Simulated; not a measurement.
Ac2+, configuration [Rn] 7s1.

Calculated with a radial shooting solver on a logarithmic mesh with Libxc functionals: scalar-relativistic Kohn-Sham, exchange-only LDA, spin-polarised, spherical densities, finite nucleus; open shells are filled with parallel spins first (spin-orbit coupling, left out, can overturn this in heavy ions); Fermi nuclear charge, rms radius 5.6697 fm.

Energy parts (Ry):
| part | energy |
|---|---|
| total | -51337.0451 |
| kinetic | 59526.5828 |
| electron-nucleus | -129189.6146 |
| Hartree | 19169.8440 |
| exchange | -843.8573 |

Orbitals (lengths in bohr, moments of r in powers of bohr; r(90%) holds 90 % of the orbital's charge):
orbital,occ.,eigenvalue (Ry),r(90%),<r^4>
1s up,1,-7858.501,0.0265,2.339e-07
1s down,1,-7858.501,0.0265,2.339e-07
2s up,1,-1451.737,0.0940,0.00003254
2s down,1,-1451.736,0.0940,0.00003254
2p up,3,-1220.547,0.0910,0.00002867
2p down,3,-1220.547,0.0910,0.00002867
3s up,1,-362.6804,0.228,0.001152
3s down,1,-362.6801,0.228,0.001152
3p up,3,-297.9036,0.238,0.001341
3p down,3,-297.9032,0.238,0.001341
3d up,5,-238.5233,0.223,0.001032
3d down,5,-238.5229,0.223,0.001032
4s up,1,-90.71930,0.484,0.02382
4s down,1,-90.71873,0.484,0.02382
4p up,3,-69.51679,0.524,0.03265
4p down,3,-69.51616,0.524,0.03264
4d up,5,-47.13027,0.559,0.04169
4d down,5,-47.12958,0.559,0.04169
4f up,7,-23.02771,0.591,0.05193
4f down,7,-23.02700,0.591,0.05193
5s up,1,-20.20837,1.01,0.4576
5s down,1,-20.20697,1.01,0.4575
5p up,3,-13.78582,1.15,0.7601
5p down,3,-13.78398,1.15,0.7599
5d up,5,-6.81213,1.41,1.694
5d down,5,-6.80942,1.41,1.692
6s up,1,-3.91919,2.27,11.58
6s down,1,-3.91258,2.26,11.41
6p up,3,-2.40300,2.82,27.47
6p down,3,-2.38576,2.78,26.01
6d up,0,-1.01084,4.43,161.9
6d down,0,-0.94097,4.24,139.1
7s up,1,-1.06754,5.26,333.5
7s down,0,-0.95700,5.23,326.0
7p up,0,-0.74383,6.52,786.3
7p down,0,-0.62836,6.82,928.7

The highest occupied level is 7s up at -14.525 eV. The electron density at the nucleus is 5.286e+06 e/bohr^3 (large components only).

Run time: the run behind this needed 0.31 s on one thread (processor not recorded).
